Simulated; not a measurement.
Reactions of `[SiH3][O][In]([SH])[Cl]`.

Gas-phase electronic energies from the program, PBE0-D4/def2-TZVP geometries. CCSD(T)/CBS adds triple-zeta CCSD(T) − MP2 to the extrapolated MP2 energy (def2 sets, frozen cores). This one scheme is used for every species, atoms too. DFT in def2-TZVPP. Open shells (•) are unrestricted, without spin–orbit coupling. Spin–orbit coupling would lower the free atoms: a little for Cl, O, S, Si; strongly for In. def2 core potentials past Kr. For Ge, In outer-core shells are correlated without core-valence functions, so the limit isn't a true one: a few kJ/mol of doubt a bond, and 10 to 20 or more in all where bonds break to atoms. Scalar relativity is left out up to krypton. Each species was taken in one conformer, which may not be the lowest.

```tsv
reaction	CCSD/CBS(def2) (kcal/mol)	PBE0-D4 (kcal/mol)
`[SiH3][O][In]([SH])[Cl]` → Cl• + 4 H• + In• + O• + S• + Si•	642.7	637.7
`[SiH3][O][In]([SH])[Cl]` + `[OH][GeH]([OH])[OH]` → `[OH][GeH]([OH])[O][SiH3]` + `[OH][In]([SH])[Cl]`	0.2	-0.4
`[SiH3][O][In]([SH])[Cl]` + CH₄ → `[CH3][In]([SH])[Cl]` + `O[SiH3]`	12.9	10.6
`[SiH3][O][In]([SH])[Cl]` + `O[SiH2][SiH3]` → `[SiH3]O[SiH2][SiH3]` + `[OH][In]([SH])[Cl]`	-1.0	-1.6
`[SiH3][O][In]([SH])[Cl]` → `[SiH3][O][In][Cl]`• + `[SH]`•	72.9	70.9
`[SiH3][O][In]([SH])[Cl]` → Cl• + `[SiH3][O][In][SH]`•	90.1	88.2
`[SiH3][O][In]([SH])[Cl]` + HCl → `[SiH3][O][In]([Cl])[Cl]` + H₂S	-3.9	-3.0
`[SiH3][O][In]([SH])[Cl]` + H–F → `[F][In]([Cl])[O][SiH3]` + H₂S	11.6	12.9
`[SiH3][O][In]([SH])[Cl]` + `C[N](C)[GeH3]` → `C[N](C)[In]([SH])[Cl]` + `[SiH3][O][GeH3]`	-1.3	-1.4
`[SiH3][O][In]([SH])[Cl]` + HCl → `[SH][In]([Cl])[Cl]` + `O[SiH3]`	-16.0	-18.3
```

(1) Give the CCSD(T)/CBS values in the same order. (Estimate.)

Largest T1 diagnostic: 0.019, for `[SiH3][O][In][SH]`•.

Answers

(1) The program gave: 654.3, 0.2, 13.0, -0.9, 75.3, 92.2, -3.4, 12.1, -1.4, -15.5 kcal/mol.

Wall-clock times of runs on species here (2 to 13 atoms): PBE0-D4/def2-TZVPP single point (21 runs), 0.15 to 9 s each on 2 to 4 threads, plus one NVIDIA H100 GPU for one of the runs; PBE0-D4/def2-TZVP vibrational analysis (16 runs), 1.2 s to 3.4 min each on 2 to 4 threads. They ran on various AMD EPYC, Arm Neoverse and Intel Xeon processors (where recorded). Some hosts and some GPUs were shared, and the program was a development build.
